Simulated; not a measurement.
Reactions of C2H6O2Si, SMILES `C[SiH2]C(=O)O`.

Isolated molecules relaxed with PBE0-D4/def2-TZVP; ΔE leaves out vibrations. CCSD(T)/CBS is the MP2 limit (def2-TZVPP, def2-QZVPP) plus CCSD(T) − MP2 in def2-TZVPP, frozen cores. This one scheme is used for every species. Functionals use def2-TZVPP. For Ga, Ge, Se outer-core shells are correlated without core-valence functions, which leaves a few kJ/mol of doubt a bond. Scalar relativity is left out up to krypton. One conformer a species, not always the lowest.

```json
{"reaction": "`C[SiH2]C(=O)O` + `[NH2][GeH3]` → `C[SiH2][NH][GeH3]` + `O=CO`", "ωB97M-V (kJ/mol)": "-67"}
{"reaction": "`C[SiH2]C(=O)O` + CH₃SH → `CSC(=O)O` + `C[SiH3]`", "ωB97M-V (kJ/mol)": "4"}
{"reaction": "`C[SiH2]C(=O)O` + `[CH3][AlH][SH]` → `C[SiH2][CH2][AlH][SH]` + `O=CO`", "ωB97M-V (kJ/mol)": "-19"}
{"reaction": "`C[SiH2]C(=O)O` + `[BH2][GaH][CH3]` → `[BH2][GaH][SiH2]C` + `CC(=O)O`", "ωB97M-V (kJ/mol)": "-22"}
{"reaction": "`C[SiH2]C(=O)O` + `FBF` → `C[SiH2]B(F)F` + `O=CO`", "ωB97M-V (kJ/mol)": "18"}
{"reaction": "`C[SiH2]C(=O)O` + `OC(F)(F)F` → `C[SiH2]OC(F)(F)F` + `O=CO`", "ωB97M-V (kJ/mol)": "-104"}
{"reaction": "`C[SiH2]C(=O)O` + `C=C[SiH2][SiH2]F` → `C[SiH2][SiH2][SiH2]F` + `C=CC(=O)O`", "ωB97M-V (kJ/mol)": "-13"}
{"reaction": "`C[SiH2]C(=O)O` + `O[SiH3]` → `C[SiH2]O[SiH3]` + `O=CO`", "ωB97M-V (kJ/mol)": "-119"}
{"reaction": "`C[SiH2]C(=O)O` + `B[SiH2]N` → `B[SiH2]C` + `N[SiH2]C(=O)O`", "ωB97M-V (kJ/mol)": "-2"}
{"reaction": "`C[SiH2]C(=O)O` + H₂Se → `O=C(O)[SeH]` + `C[SiH3]`", "ωB97M-V (kJ/mol)": "17"}
```

Give the CCSD(T)/CBS values in the same order. (An estimate is asked.)

The program gave: -69, 5, -21, -22, 18, -104, -16, -121, -2, 18 kJ/mol.

Largest T1 diagnostic: 0.016, for `O=CO`.

Wall times of runs on species here (3 to 14 atoms): PBE0-D4/def2-TZVPP single point (26 runs), 0.35 to 9.5 s each on 2 to 4 threads, plus one NVIDIA H100 GPU for 2 of the runs; PBE0-D4/def2-TZVP vibrational analysis (21 runs), 4.5 s to 6.1 min each on 2 to 4 threads. They ran on various AMD EPYC, Arm Neoverse and Intel Xeon processors (where recorded). Some hosts and some GPUs were shared, and the program was a development build.
